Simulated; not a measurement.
Po II, 83 electrons, occupied as [Xe] 4f14 5d8 6s1.5 6p5.5 (fractional occupations, a model configuration). All-electron calculation, Dirac Kohn-Sham, BLYP, spin-unpolarised, spherical densities, point nucleus; open shells fill j = l - 1/2 first. Program: a radial shooting solver on a logarithmic mesh with Libxc functionals.

X-ray form factor f0, the Fourier transform of the density (f0(0) = 83):

sin(theta)/lambda (1/angstrom),f0 (electrons)
0.05,81.793
0.1,78.629
0.15,74.497
0.2,70.239
0.25,66.262
0.3,62.639
0.4,56.201
0.5,50.517
0.6,45.509
0.8,37.431
1,31.277
1.25,25.299
1.5,20.868
2,15.735

The calculation behind this took 0.23 s on one thread (processor not recorded).
